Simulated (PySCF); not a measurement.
## A survey of ¹⁹F NMR shifts

Computed data (PySCF 2.14): geometry: GFN2-xTB, shieldings: GIAO PBE0/pcSseg-1. Fast rotation and ring inversion assumed for equivalent nuclei, non-relativistic, a single conformation, no solvent model.

Shieldings were converted by a linear fit to measured shifts: ¹⁹F: δ = 146.13 − 0.903σ +14.6 on sp3 carbon (rms 6.0 ppm, 223 shifts, 7.0 ppm with the 5 outliers that the fit left out vs CFCl3, solution or neat liquid). A few per cent of atoms miss by over 2 rms, more outside the fitted compound classes.

(1) Give the ¹⁹F shifts of `CCn1nc(F)cc1F`.

(2) Order these by ¹⁹F shift, lowest first.
A. COC(=O)[Si@@H]1C[SiH2][C@H](F)C1
B. FC1(CCl)CC1
C. CN[Si@H](N)n1cncc1F
D. Cc1cpc(F)o1

Answers

(1) 
```
                                              compound        environment  δ (ppm)
[CH3:1][CH2:2][n:3]1[n:4][c:5]([F:6])[cH:7][c:8]1[F:9]  F6: aryl fluorine   -126.8
[CH3:1][CH2:2][n:3]1[n:4][c:5]([F:6])[cH:7][c:8]1[F:9]  F9: aryl fluorine   -132.3
```

(2) A (-209.0 ppm, fluorine on an sp3 carbon), B (-183.5 ppm, fluorine on an sp3 carbon), C (-156.4 ppm, aryl fluorine), D (-75.1 ppm, aryl fluorine).

Time and hardware: 5 timed runs behind this (PBE0/pcSseg-1 NMR shielding; inputs of 11 to 21 atoms) needed 22 s to 1.8 min of wall time each (median 40 s), on one thread of various Arm Neoverse and Intel Xeon processors (where recorded). Some hosts were shared with other jobs.
